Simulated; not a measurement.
Results of a calculation; reference values are marked as such.
Sm12+, 50 electrons, occupied as [Kr] 4d10 4f(5/2: 2, 7/2: 0) 5s1 5p(1/2: 1, 3/2: 0) (not the ground configuration).

Level of theory: Dirac Kohn-Sham, BLYP, spin-unpolarised, spherical densities, finite nucleus; Fermi nuclear charge, rms radius 5.0819 fm (a radial shooting solver on a logarithmic mesh with Libxc functionals).

Energy parts (hartree):
total: -10393.0697
kinetic: 11272.0995
electron-nucleus: -25041.5415
Hartree: 3605.4299
exchange-correlation: -229.0576

Orbitals (lengths in bohr, moments of r in powers of bohr):
orbital,occ.,eigenvalue (hartree),<r^2>
1s1/2,2,-1722.132,0.0007048
2s1/2,2,-288.3532,0.01105
2p1/2,2,-273.7867,0.008048
2p3/2,4,-251.6265,0.009291
3s1/2,2,-69.81919,0.07413
3p1/2,2,-63.54671,0.06929
3p3/2,4,-59.05775,0.07647
3d3/2,4,-48.16495,0.06151
3d5/2,6,-47.19056,0.06352
4s1/2,2,-20.36240,0.3676
4p1/2,2,-17.93353,0.3851
4p3/2,4,-16.90225,0.4203
4d3/2,4,-12.87400,0.4671
4d5/2,6,-12.68151,0.4794
5s1/2,1,-8.29185,1.555
4f5/2,2,-7.87368,0.5954
4f7/2,0,-7.84175,0.6017
5p1/2,1,-7.42964,1.729
5p3/2,0,-7.17057,1.851

The highest occupied level is 5p1/2 at -202.17 eV. The configuration is held as typed, so some empty levels lie below it. The density falls to 0.001 e/bohr^3 at r = 2.31 bohr. Summed over all electrons, <r^2> = 13.70 bohr^2, which gives a Langevin (diamagnetic) susceptibility term of -10.9 x 10^-6 cm^3/mol. The electron density at the nucleus is 5.333e+05 e/bohr^3.

Time and hardware: the run behind this took 0.13 s of wall time on one thread (processor not recorded).
